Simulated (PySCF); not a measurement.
pyridine (C$_{5}$H$_{5}$N), singlet, at a GFN2-xTB geometry. Base run: PySCF with PBE0/STO-3G.

Geometry (Å):
```xyz
11

N      0.0074    -0.0020     1.3989
C     -0.0073     0.0020    -1.3735
C      0.0059     1.1323     0.7205
C      0.0017    -1.1343     0.7172
C     -0.0058    -1.1911    -0.6686
C     -0.0013     1.1931    -0.6651
H     -0.0130     0.0036    -2.4544
H      0.0108     2.0337     1.3198
H      0.0032    -2.0376     1.3139
H     -0.0103    -2.1412    -1.1804
H     -0.0022     2.1446    -1.1743
```
All else is at PySCF's defaults.

All variants below ran on the same shared machine, one core each. Differences are taken from the largest grid of the series, which the next largest meets within 10 µEh (grids.level = 7: -244.923523 Eh). The cheapest run took very roughly 1.5 core-seconds.

| setting | grid points | cost, times the cheapest (rough) | difference in total energy (µEh) |
|---|---|---|---|
| grids.atom_grid = (30, 110) | 27048 | 1 | -574 |
| grids.level = 1 | 43384 | 1 | -29 |
| grids.level = 2 | 93896 | 3 | -1 |
| grids.level = 4 | 249456 | 6 | -1 |
| base | 133536 | 6 | -2 |
| grids.prune = off | 211400 | 6 | -1 |
| grids.level = 5 | 374704 | 9 | 0 |
| grids.atom_grid = (99, 590) | 353336 | 10 | -1 |
| grids.level = 7 | 768216 | 20 | reference |

Times come from a shared machine, hold the start-up and are rough.
